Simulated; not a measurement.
Computed with an electronic-structure code on PBE0-D4/def2-TZVP structures; ΔE is electronic, products minus reactants. CCSD(T)/CBS is the MP2 limit (def2-TZVPP, def2-QZVPP) plus CCSD(T) − MP2 in def2-TZVPP, frozen cores. DFT in def2-TZVPP. For Ga outer-core shells are correlated without core-valence functions, which leaves a few kJ/mol of doubt a bond. Scalar relativity is left out up to krypton. Each species was taken in one conformer, which may not be the lowest.

Consider the redistribution: `[OH][Ga]([F])[CH2][SiH3]` + `C[O][Zn][O]C` → `C[O][Ga]([OH])[CH2][SiH3]` + `C[O][Zn][F]`.

| species | PBE0 energy (Eh) |
| --- | --- |
| `[OH][Ga]([F])[CH2][SiH3]` | -2430.71461 |
| `C[O][Zn][O]C` | -2009.25137 |
| `C[O][Ga]([OH])[CH2][SiH3]` | -2445.94634 |
| `C[O][Zn][F]` | -1994.02150 |

Question: Work out ΔE.

Answer: ΔE = (-2445.94634) + (-1994.02150) − (-2430.71461) − (-2009.25137) = -0.00186 Eh = -4.9 kJ/mol. CCSD(T)/CBS gives -13.5 kJ/mol.

Largest T1 diagnostic among the species: 0.017.

The D4 term adds −4.2 kJ/mol with B3LYP and −2.4 kJ/mol with PBE0; it sums over pairs of atoms, weighted by their polarisabilities, and B3LYP, whose exchange is more repulsive, gets the larger term.

B3LYP here is the variant with VWN-RPA as its local correlation; programs differ in this.

Wall times of runs on species here: CCSD(T)/def2-TZVPP single point (2 runs), 9.5 s to 5.1 min each. They ran on 2 to 4 threads of AMD EPYC 7R13 or Arm Neoverse V2, plus one NVIDIA H100 GPU for one of the runs. Shared hosts and GPUs; development build.
